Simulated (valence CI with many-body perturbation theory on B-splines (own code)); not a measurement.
Values are calculated unless marked as measured or tabulated.
## Hyperfine factors and g values of Md XCV

Level of theory: valence CI with perturbative core correlation (CI+MBPT): five valence electrons over a frozen Dirac-Fock core [He], radial functions for each j: 9 s, 9 p, 8 d, 6 f, 3 g, 1 h, with the one-electron correlation potential Σ1, the two-electron term Σ2, the three-electron term Σ3, Breit, model QED; selected CI, second order for the rest (own B-spline code, finite nucleus).

The last digits are not significant, and no measured levels were compared; by estimate large intervals hold to a few tenths of a per cent, small ones and those within an open d or f shell to about a per cent. Among the levels kept, up to 1500 cm⁻¹ of a level comes from second order outside the variational space, and about a tenth of that is noise between levels of different J, which matters for small intervals.

A/g_I is the dipole constant over the nuclear g factor μ/I (μ in nuclear magnetons, uniformly magnetised nucleus), B/Q the quadrupole constant per barn. Both hold the static response of the core; the bare values leave it out. Large factors of s and p1/2 electrons are usually good to 5 to 10 %; those of open d and f shells near neutrality can be off by tens of per cent, and small factors of p3/2, d and f electrons come from cancelling terms and can be off by a factor of two or in sign, in half-filled shells by more. B is blank for J = 1/2, where it vanishes, and for nearly pure S terms. Energies count from the lowest level.

Levels are named by their leading jj configuration (3d3/2^4 stands for four electrons in 3d with j = 3/2), which in mixed levels can hold well under half, so a name can repeat and another be missing. Letters in brackets count levels of one name in rising energy.

```tsv
Level	E (eV)	g	A/g_I (MHz)	A/g_I bare	B/Q (MHz/b)	B/Q bare
(2s^2 2p1/2^2 2p3/2) J=3/2	0	1.269	2330000	2370000	4900000	4910000
(2s^2 2p1/2 2p3/2^2) J=3/2	6340	1.406	-6280000	-6210000	122000	122000
(2s^2 2p1/2 2p3/2^2) J=5/2	6358	1.123	1.10e+07	1.10e+07	-6210	-6220
(2s^2 2p1/2 2p3/2^2) J=1/2	6451	0.559	4.55e+07	4.54e+07		
(2s 2p1/2^2 2p3/2^2) J=5/2	6921	1.396	2.65e+07	2.63e+07	290000	290000
(2s 2p1/2^2 2p3/2^2) J=1/2	7091	1.912	1.23e+08	1.22e+08		
(2s 2p1/2^2 2p3/2^2) J=3/2	7093	1.138	-2.19e+07	-2.16e+07	-246000	-246000
(2s^2 2p3/2^3) J=3/2	12823	1.260	2370000	2410000	-5050000	-5060000
(2s 2p1/2 2p3/2^3) J=3/2 [a]	13318	1.566	2.63e+07	2.61e+07	-3850000	-3860000
(2s 2p1/2 2p3/2^3) J=5/2	13359	1.246	3.53e+07	3.51e+07	-5260000	-5270000
(2s 2p1/2 2p3/2^3) J=1/2	13482	1.300	-5.26e+07	-5.21e+07		
(2s 2p1/2 2p3/2^3) J=3/2 [b]	13482	0.953	280000	454000	-1870000	-1870000
(2p1/2^2 2p3/2^3) J=3/2	14124	1.265	2230000	2340000	-4950000	-4960000
(2s^2 2p1/2^2 3s) J=1/2	16002	1.962	3.56e+07	3.53e+07		
(2s^2 2p1/2^2 3p1/2) J=1/2	16179	0.621	1.39e+07	1.39e+07		
(2s^2 2p1/2^2 3p3/2) J=3/2	18064	1.304	721000	740000	1590000	1600000
(2s^2 2p1/2^2 3d3/2) J=3/2	18193	0.769	411000	412000	293000	294000
(2s^2 2p1/2^2 3d5/2) J=5/2	18617	1.173	137000	137000	282000	283000
(2s 2p3/2^4) J=1/2	19880	1.875	1.24e+08	1.23e+08		
(2p1/2 2p3/2^4) J=1/2	20525	0.559	4.58e+07	4.56e+07		
(2s^2 2p1/2 2p3/2 3s) J=3/2 [a]	22383	1.624	4400000	4380000	3240000	3240000
(2s^2 2p1/2 2p3/2 3s) J=5/2	22398	1.264	1.77e+07	1.77e+07	4890000	4900000
(2s^2 2p1/2 2p3/2 3s) J=1/2	22398	1.266	-2.32e+07	-2.30e+07		
(2s^2 2p1/2 2p3/2 3s) J=3/2 [b]	22411	0.905	1.06e+07	1.06e+07	2750000	2750000
(2s^2 2p1/2 2p3/2 3p1/2) J=1/2	22554	1.709	-1.59e+07	-1.58e+07		
(2s^2 2p1/2 2p3/2 3p1/2) J=3/2 [a]	22558	1.087	8410000	8430000	970000	971000
(2s^2 2p1/2 2p3/2 3p1/2) J=5/2	22566	0.998	1.34e+07	1.34e+07	4870000	4870000
(2s^2 2p1/2 2p3/2 3p1/2) J=3/2 [b]	22653	1.264	3700000	3740000	4940000	4950000
(2s 2p1/2^2 2p3/2 3s) J=5/2	22905	1.538	3.32e+07	3.30e+07	4950000	4950000
(2s 2p1/2^2 2p3/2 3s) J=3/2 [a]	22954	1.367	3.71e+07	3.68e+07	2560000	2570000
(2s 2p1/2^2 2p3/2 3s) J=1/2	23058	0.811	-4.93e+07	-4.87e+07		
(2s 2p1/2^2 2p3/2 3s) J=3/2 [b]	23077	1.345	-1.20e+07	-1.17e+07	3560000	3560000
(2s 2p1/2^2 2p3/2 3p1/2) J=5/2	23093	1.272	2.89e+07	2.87e+07	4900000	4900000
(2s 2p1/2^2 2p3/2 3p1/2) J=3/2 [a]	23097	1.595	3.68e+07	3.65e+07	3400000	3410000
(2s 2p1/2^2 2p3/2 3p1/2) J=1/2	23232	1.255	-4.20e+07	-4.14e+07		
(2s 2p1/2^2 2p3/2 3p1/2) J=3/2 [b]	23233	0.939	-1.45e+07	-1.42e+07	2680000	2680000
(2s^2 2p1/2^2 4s) J=1/2	23583	1.979	1.44e+07	1.43e+07		
(2s^2 2p1/2^2 4p1/2) J=1/2	23653	0.642	5730000	5720000		
(2s^2 2p1/2 2p3/2 3p3/2) J=5/2 [a]	24429	1.386	-4650000	-4600000	5420000	5430000
(2s^2 2p1/2^2 4p3/2) J=3/2	24431	1.307	951000	959000	580000	581000
```

Run time: the calculation behind this needed 2.9 min of wall time on one thread of Arm Neoverse V1. The host was shared with other jobs.
